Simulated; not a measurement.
`CB[SiH2]SC` + `N[SiH2]O[SiH](N)F` → `CBO[SiH](N)F` + `CS[SiH2][SiH2]N`  (redistribution)

Calculated with an electronic-structure code (gas phase, PBE0-D4/def2-TZVP geometries, no zero-point term in ΔE). CBS: MP2 limit from def2 TZ/QZ plus the TZ coupled-cluster correction, frozen cores. DFT in def2-TZVPP. Each species was taken in one conformer, which may not be the lowest.

`CB[SiH2]SC`:

```xyz
14

C    -1.092   -1.106   -2.131
B     0.137   -1.475   -1.266
Si    0.750   -0.419    0.339
S    -0.593    1.203    0.685
C     0.168    1.955    2.151
H    -0.652   -0.486   -2.934
H    -1.848   -0.483   -1.650
H    -1.561   -1.951   -2.641
H     0.820   -2.409   -1.588
H     0.811   -1.292    1.551
H     2.137    0.105    0.144
H     1.179    2.299    1.932
H     0.190    1.250    2.982
H    -0.446    2.811    2.428
```

`N[SiH2]O[SiH](N)F`:

```xyz
13

N    -0.640    1.796    0.075
Si    0.981    1.311   -0.219
O     1.207   -0.281    0.079
Si    0.417   -1.692    0.207
N    -1.197   -1.445   -0.239
F     0.593   -2.183    1.719
H    -1.184    2.197   -0.672
H    -0.922    2.161    0.970
H     1.923    2.028    0.672
H     1.257    1.581   -1.651
H     1.049   -2.744   -0.608
H    -1.872   -2.190   -0.266
H    -1.612   -0.541   -0.069
```

`CBO[SiH](N)F`:

```xyz
13

C    -1.947    1.167    1.120
B    -0.456    0.762    0.918
O    -0.070    0.074   -0.188
Si    1.393   -0.442   -0.714
N     1.136   -1.947   -1.434
F     1.918    0.681   -1.718
H    -2.026    2.256    1.223
H    -2.605    0.842    0.311
H    -2.322    0.762    2.067
H     0.384    1.047    1.736
H     2.406   -0.531    0.353
H     1.901   -2.526   -1.737
H     0.287   -2.145   -1.938
```

`CS[SiH2][SiH2]N`:

Z-matrix (Å, degrees):
```
C
S 1 1.816
H 1 1.090 2 111.0
H 1 1.090 2 106.8 3 118.5
H 1 1.090 2 111.4 3 -122.7
Si 2 2.142 1 99.5 3 61.8
Si 6 2.345 2 107.7 1 61.3
H 6 1.486 2 104.7 1 -179.1
H 6 1.491 2 110.6 1 -61.7
N 7 1.715 6 103.9 2 38.8
H 7 1.498 6 109.5 2 -84.5
H 7 1.490 6 112.1 2 158.5
H 10 1.008 7 119.1 6 -25.1
H 10 1.006 7 123.4 6 -178.7
```

(1) Is it downhill or uphill in electronic energy at CCSD(T)/CBS, and by how much? (Best estimate.)

(2) What do these levels give: PBE0-D4, CCSD/def2-TZVPP, HF/def2-QZVPP, MP2/def2-QZVPP, HF/CBS(def2), MP2/CBS(def2)? (An estimate is asked.)

Largest T1 diagnostic among the species: 0.012.

Results:

(1) Computed: Downhill: ΔE = -25.4 kJ/mol.

(2) Computed: PBE0-D4 -35.5, CCSD/def2-TZVPP -24.3, HF/def2-QZVPP -15.4, MP2/def2-QZVPP -24.1, HF/CBS(def2) -15.3, MP2/CBS(def2) -24.0 kJ/mol.

From PBE to PBE0 (25 % exact exchange), in def2-TZVPP and without D4, ΔE moves by +5.0 kJ/mol. In def2-TZVPP, CCSD(T) changes the Hartree–Fock value by −10.0 kJ/mol (the triples alone add −2.3 kJ/mol) and MP2 changes it by −8.6 kJ/mol.

Wall times of runs on species here (13 to 14 atoms): PBE0-D4/def2-TZVPP single point (4 runs), 2 to 4.8 s each on 2 to 4 threads, plus one NVIDIA H100 GPU for 3 of the runs; MP2/def2-QZVPP single point (4 runs), 3.9 to 33 s each on 2 to 4 threads, plus one NVIDIA H100 GPU for 3 of the runs; CCSD(T)/def2-TZVPP single point (4 runs), 4.2 s to 7.3 min each on 2 to 4 threads, plus one NVIDIA H100 GPU for 3 of the runs; PBE0-D4/def2-TZVP relaxation (4 runs), 32 s to 1.9 min each on 2 to 4 threads, plus one NVIDIA H100 GPU for 3 of the runs; PBE0-D4/def2-TZVP vibrational analysis, 4.3 min on 4 threads. The processor was AMD EPYC 7R13 (where recorded). Some hosts and some GPUs were shared, and the program was a development build.
